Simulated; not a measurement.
Reaction (redistribution): `B[SiH2][SiH2]O` + `CSP` → `B[SiH2][SiH3]` + `OCSP`

Program: an electronic-structure code. Geometries: PBE0-D4/def2-TZVP. ΔE: electronic, gas phase. CCSD(T)/CBS adds triple-zeta CCSD(T) − MP2 to the extrapolated MP2 energy (def2 sets, frozen cores). Functionals use def2-TZVPP. HSE06 is defined as in plane-wave codes. One conformer a species, not always the lowest.

`B[SiH2][SiH2]O`:

Cartesian coordinates in Å:
```
B 1.726 1.404 0.260
Si 0.094 0.778 -0.692
Si -0.730 -1.036 0.579
O -2.087 -1.691 -0.102
H 2.789 0.897 0.053
H 1.660 2.233 1.118
H -0.994 1.791 -0.791
H 0.364 0.238 -2.058
H -1.142 -0.593 1.933
H 0.351 -2.055 0.718
H -2.032 -1.966 -1.019
```

`CSP`:

Cartesian coordinates in Å:
```
C -0.706 0.277 -1.157
S 0.907 -0.148 -0.456
P 0.386 -0.253 1.581
H -1.063 1.233 -0.776
H -1.440 -0.503 -0.959
H -0.555 0.358 -2.234
H 1.019 -1.485 1.893
H 1.452 0.523 2.108
```

`B[SiH2][SiH3]`:

Cartesian coordinates in Å:
```
B -0.953 1.022 -1.286
Si -0.586 -0.727 -0.416
Si 1.066 -0.185 1.174
H -1.760 1.778 -0.831
H -0.302 1.392 -2.218
H -0.009 -1.764 -1.317
H -1.737 -1.313 0.325
H 0.538 0.801 2.154
H 2.257 0.404 0.506
H 1.487 -1.409 1.907
```

`OCSP`:

Z-matrix (Å, degrees):
```
C
S 1 1.829
O 1 1.387 2 115.4
H 1 1.091 2 104.6 3 -117.6
H 1 1.095 2 107.3 3 126.4
P 2 2.093 1 103.9 3 -69.3
H 3 0.962 1 108.6 2 67.3
H 6 1.425 2 100.3 1 51.7
H 6 1.424 2 99.3 1 -44.0
```

Q: Is it downhill or uphill in electronic energy at CCSD(T)/CBS, and by how much? (Best estimate.)

A: Computed: Uphill: ΔE = +1.64 eV.

Q: What do these levels give: PBE0-D4, HSE06-D4, BHLYP-D4, PBE, r2SCAN0, HF/def2-QZVPP? (An estimate is asked.)

A: The calculation gave: PBE0-D4 1.53, HSE06-D4 1.53, BHLYP-D4 1.66, PBE 1.49, r2SCAN0 1.63, HF/def2-QZVPP 1.74 eV.

Largest T1 diagnostic among the species: 0.014.

From BLYP to BHLYP (50 % exact exchange), in def2-TZVPP and without D4, ΔE moves by +0.11 eV. Leaving LDA and LC-ωPBE aside and taking each functional with its dispersion term where it has one, the values, not all of them listed here, spread over 0.21 eV, from revPBE-D4 to BHLYP-D4. LDA lies −0.07 eV from PBE without D4. At CCSD(T), def2-SVP lies −0.29 eV from the extrapolated value and def2-TZVPP −0.04 eV.

Wall times of runs on species here (8 to 11 atoms): revPBE-D4/def2-TZVPP single point (4 runs), 1.9 to 4.3 s each; PBE-D4/def2-TZVPP single point (4 runs), 2.4 to 6 s each; BHLYP-D4/def2-TZVPP single point (4 runs), 2.8 to 6.5 s each; PBE0-D4/def2-TZVPP single point (4 runs), 2.8 to 7 s each; PBE0-D4/def2-TZVP relaxation (4 runs), 19 to 86 s each; PBE0-D4/def2-TZVP vibrational analysis (4 runs), 78 s to 4.5 min each. They ran on 2 threads of Arm Neoverse V1 or Intel Xeon Platinum 8259CL. The hosts were shared with other jobs. The program was a development build.
